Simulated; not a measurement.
By single points with r2SCAN-D4/def2-SVP it is the lowest of the spin states computed. This state lies 0.44 eV below the relaxed state of multiplicity 6.

Cartesian coordinates (Å):
```xyz
45

Co     0.0280     0.0280    -0.0016
N      1.9403     0.1545     0.1159
C      2.7492    -0.9015     0.2972
C      4.1322    -0.7395     0.4416
C      4.6732     0.5558     0.4094
C      3.8174     1.6508     0.2377
C      2.4394     1.4201     0.0919
C      1.4039     2.4490    -0.0852
C      1.6254     3.8292    -0.2250
C      0.5251     4.6778    -0.3982
C     -0.7661     4.1279    -0.4379
C     -0.9190     2.7433    -0.2989
N      0.1419     1.9412    -0.1161
H      2.2341    -1.8753     0.3275
H      4.7719    -1.6223     0.5802
H      5.7558     0.7132     0.5240
H      4.2120     2.6760     0.2248
H      2.6477     4.2309    -0.2063
H      0.6754     5.7618    -0.5082
H     -1.6529     4.7618    -0.5779
H     -1.8890     2.2215    -0.3345
O     -1.8527     0.0095    -0.0210
C     -2.2751    -0.3357     1.1912
C     -3.6162    -0.6582     1.4914
C     -3.9688    -0.9640     2.8121
C     -2.9995    -0.9454     3.8427
C     -1.6652    -0.6231     3.5680
C     -1.2841    -0.3137     2.2411
O     -0.0612     0.0455     1.8902
H     -4.3519    -0.6728     0.6738
H     -5.0101    -1.2313     3.0485
H     -3.2959    -1.1967     4.8725
H     -0.8977    -0.6043     4.3557
O      0.0219    -1.8528     0.0167
C     -0.3201    -2.2769    -1.1958
C     -0.6334    -3.6200    -1.4970
C     -0.9362    -3.9739    -2.8180
C     -0.9236    -3.0039    -3.8480
C     -0.6104    -1.6677    -3.5725
C     -0.3042    -1.2851    -2.2452
O      0.0469    -0.0601    -1.8935
H     -0.6434    -4.3561    -0.6797
H     -1.1964    -5.0168    -3.0551
H     -1.1724    -3.3015    -4.8782
H     -0.5964    -0.8996    -4.3599
```
Charge 0, spin multiplicity 2.

**Question.** What is the computed dipole moment, highest occupied spin orbital, charge on the central atom (Mulliken) and total energy (r2SCAN-D4/def2-SVP // PBE-D3(BJ)/def2-SVP run with an electronic-structure code)?

**Answer.** 
The dipole moment is 1.961 e·Å. The highest occupied spin orbital comes out as -3.86 eV, the charge on the central atom (Mulliken) comes out as 0.54 e and the total energy is -71825.06 eV.
